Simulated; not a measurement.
Reactions of C4H6O2, SMILES `C=CCOC=O`.

Gas-phase electronic energies from the program, PBE0-D4/def2-TZVP geometries. CCSD(T)/CBS adds triple-zeta CCSD(T) − MP2 to the extrapolated MP2 energy (def2 sets, frozen cores). This one scheme is used for every species. Functionals use def2-TZVPP. def2 core potentials past Kr. For I, Se outer-core shells are correlated without core-valence functions, which leaves a few kJ/mol of doubt a bond. Scalar relativity is left out up to krypton. Each species was taken in one conformer, which may not be the lowest.

```
                                                       reaction  PBE-D4 (kcal/mol)  CCSD/CBS(def2) (kcal/mol)
                          `C=CCOC=O` + `BN` → `BNCC=C` + `O=CO`               -3.5                       -3.0
  `C=CCOC=O` + `O[SiH2][SiH2]O` → `O=CO[SiH2][SiH2]O` + `C=CCO`               -1.4                       -0.3
`C=CCOC=O` + `[Cl][AlH][Cl]` → `C=[CH][Al]([Cl])[Cl]` + `COC=O`               -9.3                       -9.3
                             `C=CCOC=O` + HI → `O=COCI` + `C=C`                5.4                        6.1
                `C=CCOC=O` + `[SiH3]S` → `O=COC[SiH2]S` + `C=C`               -2.1                       -1.6
                      `C=CCOC=O` + `CNC` → `CN(C)C=O` + `C=CCO`               -7.4                       -5.4
                 `C=CCOC=O` + `OC[SeH]` → `C=C[Se]CO` + `COC=O`               -0.3                        1.5
                        `C=CCOC=O` + `CCS` → `C=CCSCC` + `O=CO`              -10.8                       -9.2
```

Task: Give the CCSD(T)/CBS values in the same order. (Estimate.)

Result: Computed: -3.0, -0.5, -9.5, 5.3, -1.9, -5.7, 0.8, -10.0 kcal/mol.

Largest T1 diagnostic: 0.016, for `O=CO`.

Wall times of runs on species here (2 to 16 atoms): PBE-D4/def2-TZVPP single point (21 runs), 0.4 to 8.5 s each on 2 to 4 threads, plus one NVIDIA H100 GPU for 3 of the runs; PBE0-D4/def2-TZVP vibrational analysis (19 runs), 3.6 s to 8.1 min each on 2 to 4 threads, plus one NVIDIA H100 GPU for one of the runs. They ran on various AMD EPYC, Arm Neoverse and Intel Xeon processors (where recorded). Some hosts and some GPUs were shared, so the times are rough. The program was a development build.
